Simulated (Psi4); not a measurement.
C$_{2}$H$_{3}$O, doublet, at a GFN2-xTB geometry.

The Psi4 input:
```
memory 2 GB

molecule {
0 2
O     1.10060237    0.24623812   -0.40163761
C     0.04080672    0.35782363    0.20588499
H    -0.13643991    1.23632292    0.85189864
C    -1.01342987   -0.57729769    0.14786655
H    -1.92306138   -0.43095485    0.70132559
H    -0.90957881   -1.45842865   -0.46263256
}

set {
  basis 6-31g
  reference uks
}

energy('b3lyp')
print_variables()
```

Question: What does this run give for the dipole moment, total energy, number of basis functions?

Answer: 
The dipole moment is 2.99 D. The total energy is -153.1246 Eh and the number of basis functions is 33.

These values belong to the state on which the SCF converged, which isn't shown to be the lowest.
